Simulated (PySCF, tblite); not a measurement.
Compound: C5H2F4NP.
Atom-mapped SMILES: `[N:1]#[C:2][CH2:3][P:4]=[C:5]=[C:6]([F:7])[C:8]([F:9])([F:10])[F:11]` (hydrogens: H12, H13 on C3)

Geometry (GFN2-xTB, Å), atoms numbered from 1 in this order:
```xyz
13
C5H2F4NP angstrom
N      2.892    0.964    1.273
C      2.593    0.319    0.378
C      2.202   -0.470   -0.754
P      0.836    0.403   -1.738
C     -0.263    0.603   -0.546
C     -1.277    0.750    0.255
F     -1.487    1.828    1.034
C     -2.342   -0.315    0.440
F     -3.564    0.125    0.120
F     -2.404   -0.770    1.696
F     -2.087   -1.373   -0.347
H      3.064   -0.619   -1.410
H      1.832   -1.443   -0.419
```

Method used: PBE0/pcSseg-1 in PySCF (dipole) on a GFN2-xTB geometry, gas phase.

Take the most abundant isotopes and a rigid rotor. The values belong to one conformer with, in the numbering `[N:1]#[C:2][CH2:3][P:4]=[C:5]=[C:6]([F:7])[C:8]([F:9])([F:10])[F:11]`, C2–C3–P4–C5 -56°.

(1) Give the principal moments of inertia and the rotational constants in cm⁻¹.

(2) Classify the top.

(3) What does the inertial defect say?

(4) Give the other two planar moments, Paa and Pbb, and the rms extents of the mass along the axes.

(5) Predict some low-J microwave lines.

(6) Estimate the classical rotational partition function at 50 K, 200 K and 500 K.

Answers

(1) Ia = 321.11, Ib = 947.98, Ic = 1035.30 u·Å²; 505379 MHz·u·Å²/I gives 1574, 533.1 and 488.1 MHz, that is A = 0.05250, B = 0.01778, C = 0.01628 cm⁻¹.

(2) A near-prolate asymmetric top: κ = (2 × 533.1 − 1574 − 488.1)/(1574 − 488.1) = -0.92.

(3) Not planar: Δ = Ic − Ia − Ib = -233.79 u·Å². For a rigid frame Δ = −2 Σ m c², so Σ m c² = 116.89 u·Å² lies off the ab plane: 3.47 from hydrogen and 113.42 from heavier atoms. The atom farthest from that plane is 1.69 Å away.

(4) Paa = Σ m a² = (Ib + Ic − Ia)/2 = 831.08 and Pbb = Σ m b² = (Ia + Ic − Ib)/2 = 204.22 u·Å². With the mass M = 182.99 u, the rms extents √(P/M) along a, b and c are 2.13, 1.06, 0.80 Å.

(5) The dipole components are |μa| = 1.26 D, |μb| = 3.97 D, |μc| = 0.72 D. The squared components, which scale the intensities, stand as 0.10 : 1.00 : 0.03 (a : b : c). Some lines, for components of 0.1 D or more:

```csv
type,branch,"J(Ka,Kc)",MHz,lower level (cm⁻¹)
c,Q,"2(1,2) ← 2(0,2)",997,0.102
b,R,"2(0,2) ← 1(1,1)",1000,0.069
a,R,"1(0,1) ← 0(0,0)",1021,0.000
c,Q,"1(1,1) ← 1(0,1)",1041,0.034
b,Q,"1(1,0) ← 1(0,1)",1086,0.034
b,Q,"2(1,1) ← 2(0,2)",1132,0.102
a,R,"2(1,2) ← 1(1,1)",1998,0.069
a,R,"2(0,2) ← 1(0,1)",2041,0.034
b,R,"1(1,1) ← 0(0,0)",2062,0.000
a,R,"2(1,1) ← 1(1,0)",2087,0.070
c,R,"1(1,0) ← 0(0,0)",2107,0.000
b,R,"2(1,2) ← 1(0,1)",3038,0.034
c,Q,"2(2,1) ← 2(1,1)",3122,0.140
b,Q,"2(2,0) ← 2(1,1)",3124,0.140
c,R,"2(1,1) ← 1(0,1)",3173,0.034
b,Q,"2(2,1) ← 2(1,2)",3257,0.135
b,R,"2(2,1) ← 1(1,0)",5210,0.070
c,R,"2(2,0) ← 1(1,0)",5211,0.070
c,R,"2(2,1) ← 1(1,1)",5255,0.069
b,R,"2(2,0) ← 1(1,1)",5256,0.069
```

(6) Point group C1, symmetry number σ = 1; q = (√π/σ)·√((kT/h)³/(ABC)), k/h = 20836.6 MHz/K: 93100 at 50 K, 745000 at 200 K, 2950000 at 500 K.

Its lowest GFN2-xTB frequency is 9 cm⁻¹, too small to tell a flat minimum from a shallow saddle. These are rigid-rotor constants of the computed structure; measured ground-state constants (B0) also hold zero-point vibration. Quadrupole hyperfine structure (14N) is left out.

The run took 28 s of wall time on one thread of an Arm Neoverse V2, no GPU, on a shared host, and the process peaked at 0.89 GiB of memory. This is the PBE0/pcSseg-1 job that gave the dipole, with the shieldings it also computed.
